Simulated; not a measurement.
The numbers below are computed, except where a source is named.
Lv, 116 electrons, occupied as [Rn] 5f14 6d9 7s2 7p4 7d1 (a chosen configuration; the ground configuration is not known).

Code: a radial shooting solver on a logarithmic mesh with Libxc functionals. Model: Dirac Kohn-Sham, revPBE, spin-unpolarised, spherical densities, finite nucleus; open shells fill j = l - 1/2 first; Fermi nuclear charge, rms radius 6.12 fm (estimated from 0.836 A^(1/3) + 0.57 fm).

Energy parts (hartree):
| part | energy |
|---|---|
| total | -52239.5338 |
| kinetic | 77916.8820 |
| electron-nucleus | -147711.7800 |
| Hartree | 18313.0045 |
| exchange-correlation | -757.6404 |

Orbitals (lengths in bohr, moments of r in powers of bohr; <r^-3> diverges for s and p1/2):
| orbital | occ. | eigenvalue (hartree) | <r^2> | <r^4> | <r> | <r^-3> |
|---|---|---|---|---|---|---|
| 1s1/2 | 2 | -7753.817 | 0.0001238 | 4.950e-08 | 0.009154 | - |
| 2s1/2 | 2 | -1604.422 | 0.001744 | 5.759e-06 | 0.03748 | - |
| 2p1/2 | 2 | -1570.267 | 0.001095 | 2.896e-06 | 0.02864 | - |
| 2p3/2 | 4 | -1080.843 | 0.002242 | 9.980e-06 | 0.04281 | 85120 |
| 3s1/2 | 2 | -433.9592 | 0.01164 | 0.0002101 | 0.1000 | - |
| 3p1/2 | 2 | -415.8298 | 0.01005 | 0.0001661 | 0.09192 | - |
| 3p3/2 | 4 | -296.7435 | 0.01603 | 0.0004037 | 0.1172 | 23560 |
| 3d3/2 | 4 | -267.0001 | 0.01168 | 0.0002407 | 0.09964 | 4279 |
| 3d5/2 | 6 | -247.6529 | 0.01317 | 0.0002987 | 0.1063 | 2751 |
| 4s1/2 | 2 | -126.6282 | 0.05236 | 0.003928 | 0.2148 | - |
| 4p1/2 | 2 | -117.4134 | 0.05034 | 0.003720 | 0.2096 | - |
| 4p3/2 | 4 | -83.07763 | 0.07410 | 0.007925 | 0.2552 | 7029 |
| 4d3/2 | 4 | -68.48536 | 0.06985 | 0.007399 | 0.2462 | 1258 |
| 4d5/2 | 6 | -63.17517 | 0.07645 | 0.008810 | 0.2579 | 777.1 |
| 4f5/2 | 6 | -44.08241 | 0.06462 | 0.006995 | 0.2368 | 213.9 |
| 4f7/2 | 8 | -42.50173 | 0.06748 | 0.007582 | 0.2423 | 192.1 |
| 5s1/2 | 2 | -34.42940 | 0.2000 | 0.05542 | 0.4225 | - |
| 5p1/2 | 2 | -30.18132 | 0.2054 | 0.05926 | 0.4271 | - |
| 5p3/2 | 4 | -20.09858 | 0.2972 | 0.1238 | 0.5146 | 2060 |
| 5d3/2 | 4 | -13.84394 | 0.3298 | 0.1579 | 0.5396 | 337.4 |
| 5d5/2 | 6 | -12.45554 | 0.3607 | 0.1889 | 0.5645 | 204.0 |
| 5f5/2 | 6 | -4.98765 | 0.4647 | 0.3472 | 0.6342 | 43.80 |
| 5f7/2 | 8 | -4.67406 | 0.4865 | 0.3813 | 0.6490 | 38.72 |
| 6s1/2 | 2 | -7.19020 | 0.7927 | 0.8709 | 0.8439 | - |
| 6p1/2 | 2 | -5.56469 | 0.8832 | 1.100 | 0.8893 | - |
| 6p3/2 | 4 | -3.24884 | 1.360 | 2.635 | 1.104 | 446.4 |
| 6d3/2 | 4 | -1.30468 | 2.042 | 6.441 | 1.342 | 53.14 |
| 6d5/2 | 5 | -1.09296 | 2.318 | 8.392 | 1.429 | 30.50 |
| 7s1/2 | 2 | -0.95915 | 4.125 | 24.79 | 1.921 | - |
| 7p1/2 | 2 | -0.55060 | 5.597 | 47.94 | 2.228 | - |
| 7p3/2 | 2 | -0.26700 | 10.35 | 171.1 | 3.018 | 47.60 |
| 7d3/2 | 1 | -0.02423 | 81.25 | 12710 | 8.192 | 0.7175 |
| 7d5/2 | 0 | -0.02162 | 94.89 | 16770 | 8.905 | 0.3496 |

The highest occupied level is 7d3/2 at -0.659 eV. The electron density at the nucleus is 5.056e+07 e/bohr^3. The density falls to 0.001 e/bohr^3 at r = 4.80 bohr.

Run time: the run behind this needed 0.33 s of wall time on one thread (processor not recorded).
